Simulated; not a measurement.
Reactions of C2H6F2OSi2, SMILES `C=C[SiH2]O[SiH](F)F`.

Computed with an electronic-structure code on PBE0-D4/def2-TZVP structures; ΔE is electronic, products minus reactants. CBS: MP2 limit from def2 TZ/QZ plus the TZ coupled-cluster correction, frozen cores. This one scheme is used for every species, atoms too. Functionals use def2-TZVPP. B3LYP here is the variant with VWN-RPA as its local correlation; programs differ in this. Open shells (•) are unrestricted, without spin–orbit coupling. Spin–orbit coupling would lower the free atoms: a little for C, F, O, Si. def2 core potentials past Kr. For Ge, I outer-core shells are correlated without core-valence functions, so the limit isn't a true one: a few kJ/mol of doubt a bond, and 10 to 20 or more in all where bonds break to atoms. Scalar relativity is left out up to krypton. Each species was taken in one conformer, which may not be the lowest.

```json
{"reaction": "`C=C[SiH2]O[SiH](F)F` + `C=C[SiH2]S` → `C=C[SiH2]S[SiH](F)F` + `C=C[SiH2]O`", "ωB97M-V (kJ/mol)": "70", "B3LYP-D4 (kJ/mol)": "74", "MP2/CBS(def2) (kJ/mol)": "69"}
{"reaction": "`C=C[SiH2]O[SiH](F)F` + HI → `C=C[SiH2]I` + `O[SiH](F)F`", "ωB97M-V (kJ/mol)": "24", "B3LYP-D4 (kJ/mol)": "29", "MP2/CBS(def2) (kJ/mol)": "10"}
{"reaction": "`C=C[SiH2]O[SiH](F)F` + `O[SiH](O)[GeH3]` → `C=C[SiH2][SiH](O)O` + `F[SiH](F)[O][GeH3]`", "ωB97M-V (kJ/mol)": "88", "B3LYP-D4 (kJ/mol)": "87", "MP2/CBS(def2) (kJ/mol)": "90"}
{"reaction": "`C=C[SiH2]O[SiH](F)F` + `BNC(C)C` → `BN[SiH2]C=C` + `CC(C)O[SiH](F)F`", "ωB97M-V (kJ/mol)": "83", "B3LYP-D4 (kJ/mol)": "86", "MP2/CBS(def2) (kJ/mol)": "90"}
{"reaction": "`C=C[SiH2]O[SiH](F)F` + `O[SiH3]` → `C=C[SiH2]O[SiH3]` + `O[SiH](F)F`", "ωB97M-V (kJ/mol)": "1", "B3LYP-D4 (kJ/mol)": "2", "MP2/CBS(def2) (kJ/mol)": "0"}
{"reaction": "`C=C[SiH2]O[SiH](F)F` + `F[SiH2]Cl` → `F[SiH](F)Cl` + `C=C[SiH2]O[SiH2]F`", "ωB97M-V (kJ/mol)": "13", "B3LYP-D4 (kJ/mol)": "14", "MP2/CBS(def2) (kJ/mol)": "12"}
{"reaction": "`C=C[SiH2]O[SiH](F)F` + `SC1=CC1` → `F[SiH](F)O[SiH2]S` + `C=CC1=CC1`", "ωB97M-V (kJ/mol)": "-86", "B3LYP-D4 (kJ/mol)": "-87", "MP2/CBS(def2) (kJ/mol)": "-92"}
{"reaction": "`C=C[SiH2]O[SiH](F)F` + H–F → `F[SiH2]O[SiH](F)F` + `C=C`", "ωB97M-V (kJ/mol)": "-144", "B3LYP-D4 (kJ/mol)": "-143", "MP2/CBS(def2) (kJ/mol)": "-141"}
{"reaction": "`C=C[SiH2]O[SiH](F)F` → 2 C• + 2 F• + 6 H• + O• + 2 Si•", "ωB97M-V (kJ/mol)": "5351", "B3LYP-D4 (kJ/mol)": "5322", "MP2/CBS(def2) (kJ/mol)": "5490"}
{"reaction": "`C=C[SiH2]O[SiH](F)F` + H₂O → `O[SiH2]O[SiH](F)F` + `C=C`", "ωB97M-V (kJ/mol)": "-102", "B3LYP-D4 (kJ/mol)": "-101", "MP2/CBS(def2) (kJ/mol)": "-100"}
```

(1) Give the CCSD(T)/CBS values in the same order. (Best estimate.)

Largest T1 diagnostic: 0.013, for `C=C[SiH2][SiH](O)O`.

Answers

(1) The program gave: 74, 20, 88, 87, 1, 13, -89, -142, 5363, -100 kJ/mol.

Wall-clock times of runs on species here (2 to 15 atoms): PBE0-D4/def2-TZVPP single point (26 runs), 0.15 to 5.5 s each on 2 to 4 threads, plus one NVIDIA H100 GPU for 5 of the runs; B97M-V/def2-TZVPP single point (20 runs), 0.45 to 19 s each on 2 to 4 threads, plus one NVIDIA H100 GPU for one of the runs; PBE0-D4/def2-TZVP relaxation (26 runs), 0.76 s to 2.1 min each on 2 to 4 threads, plus one NVIDIA H100 GPU for 5 of the runs; PBE0-D4/def2-TZVP vibrational analysis (20 runs), 0.8 s to 5 min each on 2 to 4 threads, plus one NVIDIA H100 GPU for one of the runs. They ran on various AMD EPYC, Arm Neoverse and Intel Xeon processors (where recorded). Some hosts and some GPUs were shared, and the program was a development build.
